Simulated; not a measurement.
Reactions of `O[Si]([SiH3])([SiH3])S`.

Isolated molecules relaxed with PBE0-D4/def2-TZVP; ΔE leaves out vibrations. CBS: MP2 limit from def2 TZ/QZ plus the TZ coupled-cluster correction, frozen cores. This one scheme is used for every species. DFT in def2-TZVPP. For As outer-core shells are correlated without core-valence functions, which leaves a few kJ/mol of doubt a bond. Scalar relativity is left out up to krypton. Each species was taken in one conformer, which may not be the lowest.

```
                                                                               reaction  ωB97M-V (kJ/mol)  PBE0-D4 (kJ/mol)  CCSD(T)/CBS(def2) (kJ/mol)
            `O[Si]([SiH3])([SiH3])S` + `CO[AsH2]` → `CO[AsH][SiH3]` + `O[SiH]([SiH3])S`               -12                -5                         -12
     `O[Si]([SiH3])([SiH3])S` + `NC([SiH3])S` → `NC([SiH3])S[SiH3]` + `O[SiH]([SiH3])S`               -56               -48                         -54
             `O[Si]([SiH3])([SiH3])S` + `C=C(N)S` → `C=C(N)S[SiH3]` + `O[SiH]([SiH3])S`               -60               -48                         -57
       `O[Si]([SiH3])([SiH3])S` + `O[SiH](O)S` → `O[SiH](O)S[SiH3]` + `O[SiH]([SiH3])S`               -62               -51                         -60
`O[Si]([SiH3])([SiH3])S` + `N[SiH2][SiH3]` → `N[SiH]([SiH3])[SiH3]` + `O[SiH]([SiH3])S`                 2                 3                           2
             `O[Si]([SiH3])([SiH3])S` + `O=COCF` → `O=COC(F)[SiH3]` + `O[SiH]([SiH3])S`                29                46                          34
```

Largest T1 diagnostic: 0.015, for `O=COC(F)[SiH3]`.

Wall-clock times of runs on species here (8 to 14 atoms): PBE0-D4/def2-TZVPP single point (14 runs), 1.4 to 8 s each on 2 to 4 threads, plus one NVIDIA H100 GPU for one of the runs; PBE0-D4/def2-TZVP vibrational analysis (8 runs), 63 s to 13 min each on 2 to 4 threads. They ran on various AMD EPYC, Arm Neoverse and Intel Xeon processors (where recorded). Some hosts and some GPUs were shared, so the times are rough. The program was a development build.
